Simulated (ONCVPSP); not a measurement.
Hardness and transferability of assorted potentials

Generated with ld1.x 7.5 (TM, RRKJ, ultrasoft, PAW), atompaw 4.2 or ONCVPSP 4.0.1. The cutoff is in Ry: for ld1.x and atompaw files where the sum of valence levels is converged to 10 mRy in a Bessel basis, for ONCV files where the hardest occupied wave has 1 mHa per electron of residual kinetic energy. The error is the largest all-electron minus pseudo excitation energy over each file’s own four to seven test configurations (ionisations up to +4, promotions, holes and added fractions of an electron), all of which were solved. The labels leave out finer settings (local radius, basis sizes, second energies), which also bear on the numbers. Spin-polarised tests are not counted. The rows are a selection from randomly drawn settings: files with unsolved tests, undetermined cutoffs or missed reference levels are left out.

A true bound ghost makes a file unfit for plane-wave use even where its test errors are small: the radial tests pick states by their node count and pass the ghost by.

| element | potential | cutoff (Ry) | largest error (meV) | bound ghosts |
| --- | --- | --- | --- | --- |
| B | ONCV, Wu-Cohen, scalar-relativistic, rc 1.55/3.75 (sp), local s, core correction no, reference 2s1.5 2p1.5, qcut 4.1/2.9, projectors 0/2 | 20 | +1094 | none |
| Ga | ONCV, PBE, scalar-relativistic, rc 1.75/1.00/1.20 (spd), local smoothed, core correction yes, reference 3p6 3d10 4s1.5 4p1.5, qcut 3/11.6/13, projectors 3/2/2 | 139 | +40 | none |
| Ge | ONCV, PBE, fully relativistic, rc 1.20/1.05/1.00 (spd), local smoothed, core correction yes, reference 3s2 3p6 3d10 4s2 4p1.5, qcut 9.8/16.7/12.7, projectors 2/2/3 | 167 | -88 | none |
| Sr | ONCV, PBEsol, fully relativistic, rc 3.15/1.90/3.30 (spd), local smoothed, core correction no, reference 4p6 5s2, qcut 1.7/8.2/3, projectors 2/2/2 | 42 | +27 | s |
| Mo | ONCV, PBEsol, non-relativistic, rc 1.85/1.40/1.40 (spd), local d, core correction no, reference 4s2 4p6 4d5 5s1, qcut 5.9/5.4/12.7, projectors 2/2/0 | 100 | +4.4 | none |
| Tc | ONCV, PBE, scalar-relativistic, rc 1.85/1.20/2.10/2.10 (spdf), local smoothed, core correction yes, reference 4s2 4p6 4d5 5s0.5, qcut 8.6/6/7.5/4.6, projectors 2/1/2/3 | 229 | +91 | none |
| Sn | ONCV, LDA (Perdew-Wang 92), scalar-relativistic, rc 1.30/1.82/1.76/1.70 (spdf), local smoothed, core correction yes, reference 4s2 4p6 4d10 5s1 5p3, qcut 11.6/8.3/12.3/8.6, projectors 2/2/2/3 | 86 | -124 | none |
| At | ONCV, PBE, scalar-relativistic, rc 1.40/1.65/1.85 (spd), local smoothed, core correction yes, reference 5s2 5p6 5d10 6s2 6p3, qcut 7.4/6.8/10.1, projectors 2/2/2 | 59 | -14 | none |

Task: Fill in the row for Ni: ONCV, PBE, scalar-relativistic, rc 1.20/0.85/1.45 (spd), local smoothed, core correction yes, reference 3s2 3p6 3d8 4s2, qcut 10.8/11.5/8.6, projectors 2/2/2.

Result: cutoff 79 Ry, largest error +30 meV, bound ghosts: none.

Timing: 9 timed runs behind this took 2.1 to 7.5 s of wall time each (median 4.5 s), on one thread (processor not recorded).
